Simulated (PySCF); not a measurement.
## How methods differ on the ionisation energy of Po⁵⁷⁺

Po⁵⁷⁺ [Ar] 3d9 [3d3/2^4 3d5/2^5, M_J = 5/2] → Po⁵⁸⁺ [Ar] 3d8 [3d3/2^4 3d5/2^4, M_J = 4], as a difference of total energies. Calculation: PySCF 2.14, in an even-tempered Gaussian basis (15 s from 17 bohr⁻², ratio 2.8; 13 p from 22 bohr⁻², ratio 2.8; 8 d from 22 bohr⁻², ratio 2.8; 3 f from 80 bohr⁻², ratio 3); the two-component X2C-1e Hamiltonian. Correlated levels: [Ne] frozen; the 72 highest virtual spinors dropped. "Screened" scales the spin-orbit matrix elements by Boettger's factors to mimic the two-electron term; Breit and QED terms are absent.

| method | ionisation energy (eV) |
| --- | --- |
| GHF (spin-free) | 5981.1 |
| GMP2 (spin-free) | 5982.5 |
| GHF (screened spin-orbit) | 5932.8 |
| GMP2 (screened spin-orbit) | 5934.3 |

Breit and QED terms and the two-electron picture change are absent.

The spin-free rows relax to the high-spin LS determinant and lack the spin-orbit shift.

The labels give the starting determinants; with spin-orbit coupling the two ends relaxed to ⟨J²⟩ = 8.75, ⟨L²⟩ = 6.11, ⟨S²⟩ = 0.86 and ⟨J²⟩ = 20.00, ⟨L²⟩ = 13.33, ⟨S²⟩ = 1.80.

For comparison: 5930 ± 6 eV (theoretical estimate listed by NIST; NIST Atomic Spectra Database, ionization energies).
